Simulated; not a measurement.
Exchange energies: the exact (Fock) value of the Kohn-Sham orbitals and density-functional approximations, as 100 (|E| - |E exact|)/|E exact|, negative where the magnitude is too small. Species: Be2+ [He]; Si2+ [Ne] 3s2; Pd [Kr] 4d10; Kr3+ [Ar] 3d10 4s2 4p3; Th4+ [Rn]. Method: non-relativistic Kohn-Sham, LDA (Slater exchange, Perdew-Wang correlation), spin-polarised, spherical densities, point nucleus; computed with a radial shooting solver on a logarithmic mesh with Libxc functionals. Every spin shell is full or empty, so the densities are truly spherical. Functionals are evaluated on that one density, not self-consistently.

| functional | Be2+ | Si2+ | Pd | Kr3+ | Th4+ |
|---|---|---|---|---|---|
| exact (hartree) | -2.24605 | -19.7002 | -138.869 | -92.6819 | -414.638 |
| LDA | -14.01 | -8.30 | -4.94 | -5.53 | -3.66 |
| PBE | -1.60 | -0.44 | -0.35 | -0.38 | -0.38 |
| PW86 | +0.22 | +0.71 | -0.07 | +0.06 | -0.47 |
| OPTX | -0.27 | +0.04 | +1.22 | +0.93 | +1.98 |
| SOGGA | -6.18 | -3.59 | -2.27 | -2.51 | -1.77 |
| G96 | -0.03 | +0.15 | +0.41 | +0.37 | +0.43 |
| MS2 | +0.34 | +0.23 | -0.50 | -0.41 | -0.71 |
| Tao-Mo | +0.34 | +0.03 | -0.72 | -0.64 | -0.87 |
| MVS | +0.28 | -0.24 | +0.11 | +0.05 | +0.02 |

Run times: 5 timed runs behind this took 0.11 to 0.43 s of wall time each (median 0.25 s), on one thread (processor not recorded).
